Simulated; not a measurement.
Consider the ligand exchange at the Si–O bond: `OCO[SiH2]F` + `C#CO` → `C#CO[SiH2]F` + `OCO`.

Isolated molecules relaxed with PBE0-D4/def2-TZVP; ΔE leaves out vibrations. CCSD(T)/CBS is the MP2 limit (def2-TZVPP, def2-QZVPP) plus CCSD(T) − MP2 in def2-TZVPP, frozen cores. This one scheme is used for every species. One conformer a species, not always the lowest.

`OCO[SiH2]F`:

Cartesian coordinates in Å:
```
O -0.689 -1.450 0.663
C -0.575 -0.138 1.107
O 0.433 0.577 0.436
Si 0.643 0.633 -1.183
F -0.703 1.111 -1.894
H 0.088 -1.943 0.946
H -1.547 0.327 0.925
H -0.331 -0.085 2.172
H 1.688 1.650 -1.409
H 0.993 -0.681 -1.763
```

`C#CO`:

Cartesian coordinates in Å:
```
C 0.673 0.851 0.248
C -0.118 0.032 -0.125
O -1.005 -0.804 -0.579
H 1.377 1.572 0.583
H -0.927 -1.651 -0.126
```

`C#CO[SiH2]F`:

```xyz
8

C     0.503   -2.146   -0.622
C     0.095   -1.244    0.051
O    -0.351   -0.278    0.789
Si   -0.265    1.311    0.292
F    -0.914    2.121    1.486
H     0.862   -2.957   -1.209
H    -1.078    1.490   -0.925
H     1.147    1.703    0.138
```

`OCO`:

```xyz
7

O    -0.790   -0.737    0.564
C     0.377   -0.119    0.110
O     0.127    0.946   -0.758
H    -1.300   -0.085    1.054
H     0.956   -0.913   -0.372
H     0.959    0.311    0.932
H    -0.329    0.597   -1.530
```

```json
{"species": "`OCO[SiH2]F`", "MP2/def2-QZVPP energy (Eh)": "-580.25029"}
{"species": "`C#CO`", "MP2/def2-QZVPP energy (Eh)": "-152.31941"}
{"species": "`C#CO[SiH2]F`", "MP2/def2-QZVPP energy (Eh)": "-541.85293"}
{"species": "`OCO`", "MP2/def2-QZVPP energy (Eh)": "-190.71736"}
```

(1) Work out ΔE.

Largest T1 diagnostic among the species: 0.013.

## Answers

(1) ΔE = (-541.85293) + (-190.71736) − (-580.25029) − (-152.31941) = -0.00059 Eh = -1.5 kJ/mol. CCSD(T)/CBS gives -0.3 kJ/mol.

Wall times of runs on species here (5 to 10 atoms): PBE0-D4/def2-TZVPP single point (4 runs), 0.45 to 11 s each on 2 to 4 threads; CCSD(T)/def2-QZVPP single point (2 runs), 3.1 to 33 s each on 2 to 4 threads, plus one NVIDIA H100 GPU for one of the runs; MP2/def2-QZVPP single point (2 runs), 16 to 58 s each on 2 to 4 threads; PBE0-D4/def2-TZVP vibrational analysis (2 runs), 10 s to 4.3 min each on 2 to 4 threads. They ran on various AMD EPYC, Arm Neoverse and Intel Xeon processors. The hosts and some GPUs were shared with other jobs. The program was a development build.
